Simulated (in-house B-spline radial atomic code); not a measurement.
# Ionising Rn⁸⁺ with different functionals

Computed with a radial B-spline atomic code at the basis-set limit: scalar-relativistic (spin-free X2C) Hamiltonian, Fermi nucleus of rms radius 5.6915 fm, spin-polarised at highest spin, spherical fractional occupations for the functionals, the average over the highest-spin determinants for Hartree-Fock. The ionisation energy is the difference of two self-consistent energies, [Xe] 4f14 5d10 → [Xe] 4f14 5d9, without Breit or QED terms; ε is the level of the shell that loses the electron (its least bound occupied spin orbital). There is no spin-orbit coupling in this Hamiltonian.

Hybrids are left out here: with spherical fractional occupations of an open shell their exact exchange keeps a self-interaction that integer-occupation calculations don't have.

| method | rung | ΔSCF (eV) | -ε(5d) (eV) |
| --- | --- | --- | --- |
| Hartree-Fock | Hartree-Fock | 155.81 | 157.00 |
| LDA VWN5 | LDA | 156.76 | 146.67 |
| LDA PW92 | LDA | 156.75 | 146.66 |
| LDA exchange-only | LDA | 154.70 | 144.66 |
| PBE | GGA | 156.50 | 146.44 |
| PBEsol | GGA | 156.51 | 146.44 |
| BLYP | GGA | 156.22 | 146.16 |
| RPBE | GGA | 156.46 | 146.39 |
| PW91 | GGA | 156.60 | 146.53 |
| BP86 | GGA | 156.58 | 146.51 |
| AM05 | GGA | 156.55 | 146.47 |
| OLYP | GGA | 157.08 | 147.01 |
| TPSS | meta-GGA | 156.58 | 146.54 |
| SCAN | meta-GGA | 157.16 | 147.21 |
| r2SCAN | meta-GGA | 157.18 | 147.23 |
| revTPSS | meta-GGA | 156.59 | 146.54 |

Problem. How do they compare with the NIST value?

Solution. NIST lists 154 eV ± 2.2 (tabulated theory, ground level to ground level). Errors run from +0.70 to +3.18 eV; all lie within about twice that uncertainty, so the table can't rank the methods. Hartree-Fock also lacks correlation.

Time and hardware: 16 timed runs behind this took 0.32 to 0.61 s of wall time each (median 0.38 s), on one thread (processor not recorded).
